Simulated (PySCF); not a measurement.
**Peak assignment**

Geometry:
| atom | x (Å) | y (Å) | z (Å) |
| --- | --- | --- | --- |
| C1 | 2.619 | -1.087 | -0.802 |
| C2 | 1.273 | -0.860 | -0.169 |
| O3 | 0.719 | -1.717 | 0.495 |
| C4 | 0.643 | 0.437 | -0.401 |
| C5 | 0.119 | 1.180 | 0.816 |
| C6 | -0.844 | 0.517 | -0.098 |
| C7 | -1.659 | 1.393 | -1.016 |
| Si8 | -1.671 | -1.081 | 0.524 |
| H9 | 2.505 | -1.094 | -1.885 |
| H10 | 3.297 | -0.277 | -0.540 |
| H11 | 3.034 | -2.038 | -0.479 |
| H12 | 1.062 | 1.042 | -1.196 |
| H13 | 0.316 | 0.733 | 1.779 |
| H14 | 0.218 | 2.257 | 0.801 |
| H15 | -2.564 | 1.721 | -0.509 |
| H16 | -1.101 | 2.276 | -1.328 |
| H17 | -1.955 | 0.839 | -1.905 |
| H18 | -1.540 | -2.174 | -0.433 |
| H19 | -1.374 | -1.352 | 1.923 |
| H20 | -3.102 | -0.704 | 0.479 |

PySCF 2.14.0 with density-fitted response routines calculation with GFN2-xTB structure and GIAO PBE0/pcSseg-1 shieldings; no solvent model, non-relativistic, fast rotation and ring inversion assumed for equivalent nuclei, one conformer.

δ = σ(ref) − σ, references computed at the same level: ¹³C (σref 186.93) and ¹H (σref 31.72) vs TMS.

(1) Assign these signals to the numbered atoms. ¹³C{¹H} NMR (computed): δ 217.4 (C), 36.2 (CH), 32.7 (CH2), 32.7 (CH3), 25.4 (CH3), 16.7 (C).

(2) Assign these signals to the numbered atoms. ¹H NMR (600 MHz, computed): δ 4.14 (s, 3H), 2.35 (s, 3H), 1.57 (m, 1H), 1.25 (s, 3H), 1.17 (m, 1H), 0.80 (m, 1H).

Results:

(1) 
| δ (ppm) | atoms | environment | reason |
| --- | --- | --- | --- |
| 217.4 | C2 | ketone carbonyl carbon | low-lying n→π* states of the double bond to the heteroatom give a large paramagnetic term (-282 ppm) |
| 36.2 | C4 | three-membered-ring carbon | a saturated carbon with 3 carbon neighbours and no heteroatom attached |
| 32.7 | C5 | three-membered-ring carbon | – |
| 32.7 | C1 | methyl carbon α to a carbonyl | α to the electron-withdrawing carbonyl group |
| 25.4 | C7 | methyl carbon | saturated and bonded to C and H only |
| 16.7 | C6 | three-membered-ring carbon | carbons of three-membered rings are unusually shielded |

C5 and C1 lie closer than the usual error of such a calculation, so a measured spectrum could show them in the other order.

(2) 
| δ (ppm) | atoms | environment | reason |
| --- | --- | --- | --- |
| 4.14 | H18/H19/H20 | hydrogen on a silicon bonded to C | – |
| 2.35 | H9/H10/H11 | hydrogen on a methyl carbon α to a carbonyl | α to C=O |
| 1.57 | H12 | hydrogen on a three-membered-ring carbon | cyclopropane-type protons are shielded by the ring |
| 1.25 | H15/H16/H17 | hydrogen on a methyl carbon | – |
| 1.17 | H14 | hydrogen on a three-membered-ring carbon | cyclopropane-type protons are shielded by the ring |
| 0.80 | H13 | hydrogen on a three-membered-ring carbon | – |

H15/H16/H17 and H14 lie closer than the usual error of such a calculation, so a measured spectrum could show them in the other order.

Shifts are as computed. Against solution values, carbons near 30 ppm lie about +3 ppm off and those near 130 ppm about +5 ppm. Of 1211 compounds with measured shifts, 218 miss one by over three times the rms of a fit or turn the order of signals round; such compounds aren't used in these exercises. No couplings were computed; multiplicities are counted from neighbouring protons, with m where these are inequivalent, close in shift, in a saturated or five-membered ring or joined by F or P, and br s for small geminal =CH2 splittings.

Run time: the PBE0/pcSseg-1 NMR shielding run behind this (20 atoms in its input) took 65 s (wall time) on one thread of Arm Neoverse N1, with a peak memory of 0.93 GiB. The host was shared with other jobs.
